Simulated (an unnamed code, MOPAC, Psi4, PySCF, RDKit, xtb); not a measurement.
Noncovalent pair: HF (SMILES F) (first 2 atoms) with CH6Si (SMILES C[SiH3]); geometry from B3LYP-D3(BJ)/def2-TZVP, rigid monomers moved along the line of their centres of mass till H2···H8 is 2.29 Å.
(charge 0, multiplicity 1):
```tsv
atom	x (Å)	y (Å)	z (Å)
F	0.4622	0.6342	-0.3607
H	0.7698	0.1600	0.3807
C	-1.3324	0.3594	3.2952
Si	0.1654	-0.6985	3.6586
H	-1.0358	1.3686	3.0059
H	-1.9728	0.4300	4.1763
H	-1.9193	-0.0635	2.4786
H	1.0392	-0.7915	2.4484
H	-0.2092	-2.0861	4.0128
H	1.0013	-0.1236	4.7366
```

```
level                                                                 interaction energy (kcal/mol)  minus MP2/CBS(aug-cc-pV(D+d)Z, aug-cc-pV(T+d)Z) + ΔCCSD(T)/aug-cc-pV(D+d)Z  cost
--------------------------------------------------------------------  -----------------------------  --------------------------------------------------------------------------  ----
UFF                                                                                           -0.18                                                                        1.53     -
GFN-FF                                                                                        -0.58                                                                        1.13     -
AM1                                                                                           -0.44                                                                        1.28     -
PM3                                                                                           -1.71                                                                        0.01     -
PM6                                                                                           -0.69                                                                        1.03     -
PM7                                                                                           -0.14                                                                        1.58     -
GFN1-xTB                                                                                      -1.42                                                                        0.30     -
GFN2-xTB                                                                                      -1.72                                                                        0.00     -
HF/3-21G (no counterpoise)                                                                    -1.58                                                                        0.13     -
HF/6-31G*                                                                                     -1.02                                                                        0.70     -
HF/6-31G* (no counterpoise)                                                                   -1.34                                                                        0.38     -
HF/aug-cc-pV(D+d)Z                                                                            -1.05                                                                        0.67     -
HF/aug-cc-pV(T+d)Z                                                                            -1.07                                                                        0.65     -
PBE/def2-TZVPPD                                                                               -1.75                                                                       -0.03    ×1
PBE-D3(BJ)/def2-TZVPPD                                                                        -2.20                                                                       -0.48    ×1
PBE-D4/def2-TZVPPD                                                                            -2.02                                                                       -0.31    ×1
BP86/6-31G* (no counterpoise)                                                                 -1.40                                                                        0.31     -
r2SCAN/def2-TZVPPD                                                                            -1.70                                                                        0.01    ×1
r2SCAN-D4/def2-TZVPPD                                                                         -1.84                                                                       -0.12    ×1
B3LYP/3-21G (no counterpoise)                                                                 -1.91                                                                       -0.19     -
B3LYP/6-31G*                                                                                  -1.28                                                                        0.43     -
B3LYP/6-31G* (no counterpoise)                                                                -1.79                                                                       -0.07     -
B3LYP/6-311+G** (no counterpoise)                                                             -1.45                                                                        0.27     -
B3LYP/def2-TZVPPD                                                                             -1.30                                                                        0.42    ×1
B3LYP-D3(BJ)/def2-TZVPPD                                                                      -1.98                                                                       -0.26    ×1
PBE0/def2-TZVPPD                                                                              -1.58                                                                        0.14    ×1
PBE0-D3(BJ)/def2-TZVPPD                                                                       -2.01                                                                       -0.30    ×1
M06-2X/6-31G* (no counterpoise)                                                               -1.80                                                                       -0.08     -
wB97X-V/def2-TZVPPD                                                                           -1.79                                                                       -0.07    ×3
wB97M-V/def2-TZVPPD                                                                           -1.77                                                                       -0.06    ×3
MP2/6-31G*                                                                                    -1.21                                                                        0.51     -
MP2/6-31G* (no counterpoise)                                                                  -1.77                                                                       -0.05     -
MP2/aug-cc-pV(D+d)Z                                                                           -1.53                                                                        0.18     -
MP2/CBS(aug-cc-pV(D+d)Z, aug-cc-pV(T+d)Z)                                                     -1.68                                                                        0.04     -
SCS-MP2/aug-cc-pV(D+d)Z                                                                       -1.39                                                                        0.33     -
SCS-MP2/aug-cc-pV(T+d)Z                                                                       -1.48                                                                        0.24     -
CCSD/aug-cc-pV(D+d)Z                                                                          -1.48                                                                        0.24     -
CCSD(T)/aug-cc-pV(D+d)Z                                                                       -1.57                                                                        0.15    ×5
MP2/CBS(aug-cc-pV(D+d)Z, aug-cc-pV(T+d)Z) + ΔCCSD(T)/aug-cc-pV(D+d)Z                          -1.72                                                                        0.00    ×6
SAPT0/jun-cc-pV(D+d)Z                                                                         -1.40                                                                        0.31     -
```

 The comparison column counts from a level with limits of its own.

The rows run from -2.20 (PBE-D3(BJ)/def2-TZVPPD) to -0.14 kcal/mol (PM7). The dispersion term adds -0.45 in PBE-D3(BJ), -0.28 in PBE-D4, -0.14 in r2SCAN-D4. The 6 functionals in def2-TZVPPD without D3 or D4 span 0.49, from wB97X-V to B3LYP.

Monomers are frozen at their geometry in the pair; levels with a basis set take the counterpoise correction. Rows marked so take none. RDKit's UFF carries no charges.

Frozen-core correlation. CBS: X⁻³ extrapolation of the correlation energy, Hartree–Fock from the larger set. Rows in 3-21G, 6-311+G**, 6-31G* carry no dispersion term and start afresh at each structure (6-31G* with six Cartesian d functions). MP2/6-31G* freezes PySCF's default core. The state reached by AM1, PM3, PM6, PM7 isn't checked; PM7 holds dispersion and hydrogen-bond terms.

The values were computed with the unnamed code with Gaussian orbitals; MOPAC for AM1, PM3, PM6, PM7 (differences of heats of formation); Psi4 for SAPT; PySCF for 3-21G rows, 6-311+G** rows, 6-31G* rows, the dispersion terms; RDKit for the force fields; xtb for the GFN methods. Each number belongs to the level named beside it.

Costs are rough ratios of core time to PBE/def2-TZVPPD (about 13 s over the structures, on one shared machine); a dash marks a level with no comparable run of its own.
